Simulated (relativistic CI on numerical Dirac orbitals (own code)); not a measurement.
## Sensitivity of the levels of Bh IV to α and to the nuclear radius

These numbers are calculated, not measured: Dirac-Coulomb-Breit CI, KLI orbitals optimised for each configuration, valence Slater integrals scaled by 0.85, P86 correlation energy added to each configuration, derivatives by finite differences, QED left out (own radial code, finite nucleus).

Configuration list (outside the closed core [Rn] 5f14): 6d4, 6d3 7s, 6d3 7p, 6d2 7s 7p, 6d3 6f, 6d3 7d, 6d2 7s2, 6d 7s2 7p, 6d 6f 7s2, 6d 7s2 7d. Double excitations out of closed p, d and f shells are left out; levels of such configurations are missing from the list, as are those of other unlisted configurations, and high levels can miss mixing partners.

With x = (α/α₀)² − 1 an excitation energy changes as ω = ω₀ + qx; K = 2q/ω₀ is the relative enhancement. Terms are leading LS components, so labels can repeat. The field-shift factor is F = δν/δ⟨r²⟩ for the transition from the lowest level.

Lowest level 6d4 3P_0.

| Level | ω₀ (cm⁻¹) | q (cm⁻¹) | F (GHz/fm²) |
| --- | --- | --- | --- |
| 6d4 5D_1 | 7552.7 | -24410 | 179 |
| 6d3 7s 5F_1 | 9368.2 | -59020 | 413 |
| 6d3 7s 5F_2 | 11406.3 | -77990 | 519 |
| 6d4 5D_2 | 13846.1 | -4883 | 96 |
| 6d4 5D_3 | 16634.0 | 4183 | 41.4 |
| 6d4 3F_4 | 16993.6 | 14150 | -17.2 |
| 6d3 7s 5F_3 | 18531.4 | -73420 | 552 |
| 6d4 5D_0 | 19729.6 | -2328 | 129 |
| 6d4 5D_2 | 20040.1 | -48390 | 386 |
| 6d4 5D_1 | 20992.3 | -40330 | 352 |
| 6d4 3F_2 | 22288.4 | -47570 | 381 |
| 6d3 7s 5F_4 | 23210.3 | -78680 | 586 |
| 6d4 3G_3 | 24610.4 | -4596 | 140 |
| 6d4 3H_4 | 25347.4 | 23570 | -32 |
| 6d3 7s 5F_5 | 26237.9 | -76180 | 572 |
| 6d2 7s2 3F_2 | 27470.6 | -105300 | 730 |
| 6d3 7s 5P_1 | 27678.0 | -57750 | 448 |
| 6d3 7s 3H_4 | 30055.9 | -37570 | 342 |
| 6d4 3H_5 | 30096.4 | 19880 | -3.47 |
| 6d4 3P_2 | 30231.2 | -20110 | 230 |
| 6d4 3F_3 | 31437.2 | -10930 | 174 |
| 6d4 3H_6 | 32479.1 | 26700 | -37.8 |
| 6d3 7s 3F_2 | 34795.7 | -40650 | 367 |

Correlation outside the listed configurations is missing or only estimated: errors of thousands of cm⁻¹ between configurations and terms are usual at this charge. Rates and lifetimes follow the computed energies and can be off by large factors. The fine structure of a lone outer electron comes out too small, for d and f at times inverted, and misplaced configurations move strength between like terms.

Task: Which transition from the lowest level has the largest |K|?

Result: 6d3 7s 5F_2 at 11406.3 cm⁻¹, K = -13.7.
